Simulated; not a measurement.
The nobelium ion No4+, 98 electrons, occupied as [Rn] 5f12 (the NIST ground configuration).

Calculated with a radial shooting solver on a logarithmic mesh with Libxc functionals: non-relativistic Kohn-Sham, HCTH/407, spin-unpolarised, spherical densities, point nucleus; relativity is left out, which matters for an element this heavy.

Energy parts (eV):
total: -892821.42
kinetic: 892665.47
electron-nucleus: -2114324.07
Hartree: 343405.50
exchange-correlation: -14568.32

Orbitals (lengths in bohr, moments of r in powers of bohr; r(max) is where P^2 peaks):
| orbital | occ. | eigenvalue (eV) | <r^2> | r(max) |
|---|---|---|---|---|
| 1s | 2 | -124495.8 | 0.0002932 | 0.009843 |
| 2s | 2 | -22097.87 | 0.004466 | 0.05310 |
| 2p | 6 | -21461.52 | 0.003269 | 0.04103 |
| 3s | 2 | -5792.387 | 0.02648 | 0.1426 |
| 3p | 6 | -5472.789 | 0.02402 | 0.1332 |
| 3d | 10 | -4874.710 | 0.01798 | 0.1033 |
| 4s | 2 | -1570.437 | 0.1146 | 0.3067 |
| 4p | 6 | -1417.189 | 0.1138 | 0.3024 |
| 4d | 10 | -1129.652 | 0.1099 | 0.2885 |
| 4f | 14 | -726.2514 | 0.09715 | 0.2395 |
| 5s | 2 | -379.6988 | 0.4580 | 0.6131 |
| 5p | 6 | -316.2048 | 0.4901 | 0.6264 |
| 5d | 10 | -202.6843 | 0.5795 | 0.6575 |
| 6s | 2 | -84.1368 | 2.208 | 1.296 |
| 5f | 12 | -65.5187 | 0.9777 | 0.7445 |
| 6p | 6 | -65.4667 | 2.681 | 1.400 |
| 6d | 0 | -37.5043 | 4.534 | 1.731 |
| 7s | 0 | -30.0597 | 10.04 | 2.884 |
| 7p | 0 | -24.7693 | 12.42 | 3.174 |

The highest occupied level is 6p at -65.467 eV. For comparison, the ionisation energy in NIST's Atomic Spectra Database is 60 eV (theoretical). In exact Kohn-Sham theory the highest level is minus the ionisation energy, but local and semilocal functionals leave it too shallow, through self-interaction and a potential that decays too fast; potentials with the right tail come closer. The electron density at the nucleus is 7.68e+05 e/bohr^3. Virial ratio -V/T = 2.00017. Summed over all electrons, <r^2> = 45.66 bohr^2, which gives a Langevin (diamagnetic) susceptibility term of -36.2 x 10^-6 cm^3/mol.

Beside tabulated values, note that spin-unpolarised runs miss the spin-polarisation part of the exchange energy of open shells.

Run time: the run behind this needed 0.18 s of wall time on one thread (processor not recorded).
